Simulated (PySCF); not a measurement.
PySCF input file for CH₇FOSi₃, SMILES O[Si]1(F)[SiH2]C[SiH2]1, PBE0/def2-TZVP. Geometry optimised at ωB97X-D3(BJ)/def2-SVP. A frequency run showed that this geometry is not a minimum. This is a generated structure with no PubChem entry under its InChIKey; it may be hypothetical. Other conformers were not sampled.

```python
import numpy as np
from pyscf import gto, scf, dft, lo
from pyscf.data import radii
from pyscf.prop.polarizability import rks as pol

mol = gto.M(
    atom='''
    O     2.18638839   -1.06754667   -0.00000000
    Si    0.90486365   -0.01841037   -0.00000000
    F     1.52896528    1.49888606    0.00000000
    Si   -0.91174471   -0.19968126   -1.46778456
    C    -1.99360697    0.36204850   -0.00000001
    Si   -0.91174472   -0.19968126    1.46778456
    H     3.07467727   -0.69519745    0.00000000
    H    -1.03935134    0.61938028   -2.70867530
    H    -1.18357035   -1.63297016   -1.79113144
    H    -3.02697233   -0.01667902   -0.00000001
    H    -2.03125344    1.46598444   -0.00000001
    H    -1.18357035   -1.63297016    1.79113144
    H    -1.03935135    0.61938028    2.70867529
    ''',
    basis='def2-TZVP',
    charge=0,
    spin=0,
    symmetry=True,
    max_memory=1600,
    verbose=4,
)
mf = dft.RKS(mol, xc='pbe0').density_fit(auxbasis='def2-universal-jkfit')
mf.grids.level = 3
mf.conv_tol = 1e-10
mf.max_cycle = 100
mf.kernel()
mf.analyze()

# [left out here: the lines that compute and print the populations, bond orders and multipoles]
```

Output:

```
PySCF version 2.14.0

[INPUT] verbose = 4
[INPUT] num. atoms = 13
[INPUT] num. electrons = 72
[INPUT] charge = 0
[INPUT] spin (= nelec alpha-beta = 2S) = 0
[INPUT] symmetry True subgroup None
[INPUT] Mole.unit = angstrom
[INPUT] Symbol           X                Y                Z      unit          X                Y                Z       unit  Magmom
[INPUT]  1 O      2.186388390000  -1.067546670000   0.000000000000 AA    4.131675259029  -2.017370831491   0.000000000000 Bohr   0.0
[INPUT]  2 Si     0.904863650000  -0.018410370000   0.000000000000 AA    1.709944478574  -0.034790557152   0.000000000000 Bohr   0.0
[INPUT]  3 F      1.528965280000   1.498886060000   0.000000000000 AA    2.889325633169   2.832484145328   0.000000000000 Bohr   0.0
[INPUT]  4 Si    -0.911744710000  -0.199681260000  -1.467784560000 AA   -1.722947797421  -0.377342893608  -2.773710828265 Bohr   0.0
[INPUT]  5 C     -1.993606970000   0.362048500000  -0.000000010000 AA   -3.767371173324   0.684172508810  -0.000000018897 Bohr   0.0
[INPUT]  6 Si    -0.911744720000  -0.199681260000   1.467784560000 AA   -1.722947816318  -0.377342893608   2.773710828265 Bohr   0.0
[INPUT]  7 H      3.074677270000  -0.695197450000   0.000000000000 AA    5.810297961725  -1.313732782996   0.000000000000 Bohr   0.0
[INPUT]  8 H     -1.039351340000   0.619380280000  -2.708675300000 AA   -1.964089379800   1.170459096156  -5.118654477374 Bohr   0.0
[INPUT]  9 H     -1.183570350000  -1.632970160000  -1.791131440000 AA   -2.236623810656  -3.085866371987  -3.384747874698 Bohr   0.0
[INPUT] 10 H     -3.026972330000  -0.016679020000  -0.000000010000 AA   -5.720148690337  -0.031518779826  -0.000000018897 Bohr   0.0
[INPUT] 11 H     -2.031253440000   1.465984440000  -0.000000010000 AA   -3.838512691181   2.770309094474  -0.000000018897 Bohr   0.0
[INPUT] 12 H     -1.183570350000  -1.632970160000   1.791131440000 AA   -2.236623810656  -3.085866371987   3.384747874698 Bohr   0.0
[INPUT] 13 H     -1.039351350000   0.619380280000   2.708675290000 AA   -1.964089398697   1.170459096156   5.118654458477 Bohr   0.0

nuclear repulsion = 455.490182001568
point group symmetry = Cs
symmetry origin: [ 2.62461842e-10 -1.83723379e-09 -2.36215763e-09]
symmetry axis x: [ 1.00000000e+00  2.38077191e-10 -8.10246659e-10]
symmetry axis y: [-2.38077190e-10  1.00000000e+00  1.02352345e-09]
symmetry axis z: [ 8.10246659e-10 -1.02352338e-09  1.00000000e+00]
num. orbitals of irrep A' = 152
num. orbitals of irrep A" = 94
number of shells = 100
number of NR pGTOs = 383
number of NR cGTOs = 246
basis = def2-TZVP
ecp = {}


[settings echo left out]
init E= -1085.7859316762
HOMO (A") = -0.2604905202755  LUMO (A') = -0.0888801758565951  gap/eV = 4.66976
cycle= 1 E= -1085.35899436241  delta_E= 0.427  |g|= 0.906  |ddm|= 2.82
HOMO (A") = -0.202064987808965  LUMO (A') = -0.0312686328278551  gap/eV = 4.64761
cycle= 2 E= -1085.15226603132  delta_E= 0.207  |g|= 1.41  |ddm|= 1.26
HOMO (A") = -0.249425178937795  LUMO (A') = -0.0350438724080542  gap/eV = 5.83361
cycle= 3 E= -1085.50061672248  delta_E= -0.348  |g|= 0.0791  |ddm|= 0.846
HOMO (A") = -0.255092572046513  LUMO (A') = -0.0407688718313526  gap/eV = 5.83204
cycle= 4 E= -1085.50134085408  delta_E= -0.000724  |g|= 0.0516  |ddm|= 0.083
HOMO (A") = -0.25396693896387  LUMO (A') = -0.0386042194386874  gap/eV = 5.86032
cycle= 5 E= -1085.501987602  delta_E= -0.000647  |g|= 0.00899  |ddm|= 0.0383
HOMO (A") = -0.253453870699621  LUMO (A') = -0.038145490832988  gap/eV = 5.85884
cycle= 6 E= -1085.5020047709  delta_E= -1.72e-05  |g|= 0.00277  |ddm|= 0.0072
HOMO (A") = -0.253662926188701  LUMO (A') = -0.0383255425288124  gap/eV = 5.85963
cycle= 7 E= -1085.50200629113  delta_E= -1.52e-06  |g|= 0.000885  |ddm|= 0.00225
HOMO (A") = -0.253665233294736  LUMO (A') = -0.0383210069195874  gap/eV = 5.85981
cycle= 8 E= -1085.5020064295  delta_E= -1.38e-07  |g|= 0.000262  |ddm|= 0.000609
HOMO (A") = -0.253639185844927  LUMO (A') = -0.0382937517250044  gap/eV = 5.85985
cycle= 9 E= -1085.50200644486  delta_E= -1.54e-08  |g|= 5.02e-05  |ddm|= 0.00024
HOMO (A") = -0.253645870600691  LUMO (A') = -0.0382996676624318  gap/eV = 5.85987
cycle= 10 E= -1085.50200644549  delta_E= -6.31e-10  |g|= 9.88e-06  |ddm|= 5.38e-05
HOMO (A") = -0.253644969993607  LUMO (A') = -0.0382987978326298  gap/eV = 5.85987
cycle= 11 E= -1085.50200644551  delta_E= -1.98e-11  |g|= 3.47e-06  |ddm|= 1.21e-05
HOMO (A") = -0.253645384193518  LUMO (A') = -0.0382991751251558  gap/eV = 5.85987
Extra cycle  E= -1085.50200644551  delta_E= 4.55e-13  |g|= 4.08e-06  |ddm|= 6.24e-06
converged SCF energy = -1085.50200644551
**** SCF Summaries ****
Total Energy =                       -1085.502006445509778
Nuclear Repulsion Energy =             455.490182001568144
One-electron Energy =                -2411.329370377567557
Two-electron Energy =                  870.337181930489578
Two-electron Coulomb Energy =          959.752059324047309
DFT Exchange-Correlation Energy =      -89.414877393557674
[...]
pop of  2 F 3dyz          0.00145
pop of  2 F 3dz^2         0.00104
pop of  2 F 3dxz          0.00028
pop of  2 F 3dx2-y2       0.00240
pop of  2 F 4dxy          0.00045
pop of  2 F 4dyz          0.00024
pop of  2 F 4dz^2         0.00019
pop of  2 F 4dxz          0.00005
pop of  2 F 4dx2-y2       0.00042
pop of  2 F 4f-3          0.00005
pop of  2 F 4f-2          0.00002
pop of  2 F 4f-1          0.00005
pop of  2 F 4f+0          0.00002
pop of  2 F 4f+1          0.00001
pop of  2 F 4f+2          0.00002
pop of  2 F 4f+3          0.00009
pop of  3 Si 1s           1.99999
pop of  3 Si 2s           1.99972
pop of  3 Si 3s           1.11467
pop of  3 Si 4s           0.00293
pop of  3 Si 5s           0.00029
pop of  3 Si 2px          1.99988
pop of  3 Si 2py          1.99988
pop of  3 Si 2pz          1.99988
pop of  3 Si 3px          0.85514
pop of  3 Si 3py          0.85107
pop of  3 Si 3pz          0.80870
pop of  3 Si 4px          0.00503
pop of  3 Si 4py          0.00704
pop of  3 Si 4pz          0.00698
pop of  3 Si 5px          0.00063
pop of  3 Si 5py          0.00033
pop of  3 Si 5pz          0.00037
pop of  3 Si 6px          0.00002
pop of  3 Si 6py          0.00004
pop of  3 Si 6pz          0.00005
pop of  3 Si 3dxy         0.00180
pop of  3 Si 3dyz         0.00530
pop of  3 Si 3dz^2        0.00688
pop of  3 Si 3dxz         0.00812
pop of  3 Si 3dx2-y2      0.00955
pop of  3 Si 4dxy         0.00061
pop of  3 Si 4dyz         0.00229
pop of  3 Si 4dz^2        0.00174
pop of  3 Si 4dxz         0.00105
pop of  3 Si 4dx2-y2      0.00142
pop of  3 Si 4f-3         0.00029
pop of  3 Si 4f-2         0.00024
pop of  3 Si 4f-1         0.00043
pop of  3 Si 4f+0         0.00044
pop of  3 Si 4f+1         0.00029
pop of  3 Si 4f+2         0.00097
pop of  3 Si 4f+3         0.00025
pop of  4 C 1s            1.99991
pop of  4 C 2s            1.10921
pop of  4 C 3s            0.00094
pop of  4 C 4s            0.00340
pop of  4 C 5s            0.00028
pop of  4 C 2px           1.16720
pop of  4 C 2py           1.14747
pop of  4 C 2pz           1.22522
pop of  4 C 3px           0.00214
pop of  4 C 3py           0.00139
pop of  4 C 3pz           0.00151
pop of  4 C 4px           0.00076
pop of  4 C 4py           0.00052
pop of  4 C 4pz           0.00092
pop of  4 C 3dxy          0.00116
pop of  4 C 3dyz          0.00014
pop of  4 C 3dz^2         0.00027
pop of  4 C 3dxz          0.00078
pop of  4 C 3dx2-y2       0.00108
pop of  4 C 4dxy          0.00042
pop of  4 C 4dyz          0.00010
pop of  4 C 4dz^2         0.00044
pop of  4 C 4dxz          0.00016
pop of  4 C 4dx2-y2       0.00057
pop of  4 C 4f-3          0.00078
pop of  4 C 4f-2          0.00007
pop of  4 C 4f-1          0.00025
pop of  4 C 4f+0          0.00004
pop of  4 C 4f+1          0.00065
pop of  4 C 4f+2          0.00003
pop of  4 C 4f+3          0.00008
pop of  5 Si 1s           1.99999
pop of  5 Si 2s           1.99972
pop of  5 Si 3s           1.11467
pop of  5 Si 4s           0.00293
pop of  5 Si 5s           0.00029
pop of  5 Si 2px          1.99988
pop of  5 Si 2py          1.99988
pop of  5 Si 2pz          1.99988
pop of  5 Si 3px          0.85514
pop of  5 Si 3py          0.85107
pop of  5 Si 3pz          0.80870
pop of  5 Si 4px          0.00503
pop of  5 Si 4py          0.00704
pop of  5 Si 4pz          0.00698
pop of  5 Si 5px          0.00063
pop of  5 Si 5py          0.00033
pop of  5 Si 5pz          0.00037
pop of  5 Si 6px          0.00002
pop of  5 Si 6py          0.00004
pop of  5 Si 6pz          0.00005
pop of  5 Si 3dxy         0.00180
pop of  5 Si 3dyz         0.00530
pop of  5 Si 3dz^2        0.00688
pop of  5 Si 3dxz         0.00812
pop of  5 Si 3dx2-y2      0.00955
pop of  5 Si 4dxy         0.00061
pop of  5 Si 4dyz         0.00229
pop of  5 Si 4dz^2        0.00174
pop of  5 Si 4dxz         0.00105
pop of  5 Si 4dx2-y2      0.00142
pop of  5 Si 4f-3         0.00029
pop of  5 Si 4f-2         0.00024
pop of  5 Si 4f-1         0.00043
pop of  5 Si 4f+0         0.00044
pop of  5 Si 4f+1         0.00029
pop of  5 Si 4f+2         0.00097
pop of  5 Si 4f+3         0.00025
pop of  6 H 1s            0.62238
pop of  6 H 2s            0.00766
pop of  6 H 3s            0.00610
pop of  6 H 2px           0.00072
pop of  6 H 2py           0.00129
pop of  6 H 2pz           0.00166
pop of  7 H 1s            1.06279
pop of  7 H 2s            0.00343
pop of  7 H 3s            0.00047
pop of  7 H 2px           0.00007
pop of  7 H 2py           0.00104
pop of  7 H 2pz           0.00217
pop of  8 H 1s            1.06731
pop of  8 H 2s            0.00308
pop of  8 H 3s            0.00054
pop of  8 H 2px           0.00015
pop of  8 H 2py           0.00303
pop of  8 H 2pz           0.00019
pop of  9 H 1s            0.85164
pop of  9 H 2s            0.00358
pop of  9 H 3s            0.00227
pop of  9 H 2px           0.00049
pop of  9 H 2py           0.00011
pop of  9 H 2pz           0.00020
pop of  10 H 1s           0.85272
pop of  10 H 2s           0.00369
pop of  10 H 3s           0.00218
pop of  10 H 2px          0.00009
pop of  10 H 2py          0.00061
pop of  10 H 2pz          0.00022
pop of  11 H 1s           1.06731
pop of  11 H 2s           0.00308
pop of  11 H 3s           0.00054
pop of  11 H 2px          0.00015
pop of  11 H 2py          0.00303
pop of  11 H 2pz          0.00019
pop of  12 H 1s           1.06279
pop of  12 H 2s           0.00343
pop of  12 H 3s           0.00047
pop of  12 H 2px          0.00007
pop of  12 H 2py          0.00104
pop of  12 H 2pz          0.00217
 [note: PySCF takes these on meta-Lowdin orbitals]
 ** Mulliken atomic charges  **
charge of    0O =     -0.74516
charge of    1Si =      0.95849
charge of    2F =     -0.51066
charge of    3Si =      0.30569
charge of    4C =     -0.66791
charge of    5Si =      0.30569
charge of    6H =      0.36019
charge of    7H =     -0.06997
charge of    8H =     -0.07430
charge of    9H =      0.14171
charge of   10H =      0.14048
charge of   11H =     -0.07430
charge of   12H =     -0.06997
Dipole moment(X, Y, Z, Debye): -0.06158,  0.13688, -0.00000
Mulliken charges [-0.5353  0.6287 -0.3276  0.0426 -0.447   0.0426  0.3297 -0.0121 -0.0066
  0.1485  0.1552 -0.0066 -0.0121] spin [0. 0. 0. 0. 0. 0. 0. 0. 0. 0. 0. 0. 0.]
lowdin charges [-0.1213 -0.0723 -0.0284  0.167  -0.4991  0.167   0.1823 -0.0281 -0.0181
  0.1404  0.1568 -0.0181 -0.0281] spin [0. 0. 0. 0. 0. 0. 0. 0. 0. 0. 0. 0. 0.]
meta_lowdin charges [-0.7452  0.9585 -0.5107  0.3057 -0.6679  0.3057  0.3602 -0.07   -0.0743
  0.1417  0.1405 -0.0743 -0.07  ] spin [0. 0. 0. 0. 0. 0. 0. 0. 0. 0. 0. 0. 0.]
IAO charges [-0.7927  1.0431 -0.5444  0.4009 -0.8242  0.4009  0.3778 -0.0969 -0.1023
  0.1694  0.1676 -0.1023 -0.0969] spin [0. 0. 0. 0. 0. 0. 0. 0. 0. 0. 0. 0. 0.]
bond order O1-Si2: Mayer 1.204, Wiberg (Lowdin) 1.695
bond order Si2-F3: Mayer 1.037, Wiberg (Lowdin) 1.638
bond order Si2-Si4: Mayer 0.910, Wiberg (Lowdin) 1.015
bond order Si2-C5: Mayer 0.028, Wiberg (Lowdin) 0.225
bond order Si4-C5: Mayer 0.966, Wiberg (Lowdin) 1.158
bond order Si2-Si6: Mayer 0.910, Wiberg (Lowdin) 1.015
bond order Si4-Si6: Mayer 0.095, Wiberg (Lowdin) 0.349
bond order C5-Si6: Mayer 0.966, Wiberg (Lowdin) 1.158
bond order O1-H7: Mayer 0.866, Wiberg (Lowdin) 1.014
bond order Si2-H7: Mayer 0.037, Wiberg (Lowdin) 0.109
bond order Si4-H8: Mayer 0.936, Wiberg (Lowdin) 0.933
bond order Si4-H9: Mayer 0.938, Wiberg (Lowdin) 0.920
bond order C5-H10: Mayer 0.922, Wiberg (Lowdin) 0.864
bond order C5-H11: Mayer 0.917, Wiberg (Lowdin) 0.839
bond order Si6-H12: Mayer 0.938, Wiberg (Lowdin) 0.920
bond order Si6-H13: Mayer 0.936, Wiberg (Lowdin) 0.933
dipole / D [-0.0616  0.1369 -0.    ] traceless quadrupole (Buckingham) / D A [[ 9.6462 -1.6731  0.    ]
 [-1.6731 -7.2962 -0.    ]
 [ 0.     -0.     -2.35  ]]
ESP charges [-0.6895  0.5777 -0.3072  0.1222 -0.428   0.1222  0.4591 -0.0495 -0.0359
  0.1557  0.1584 -0.0359 -0.0495]
Isotropic polarizability 94.7819399985
Polarizability anisotropy 26.6633075173
```

Self-consistency was reached.
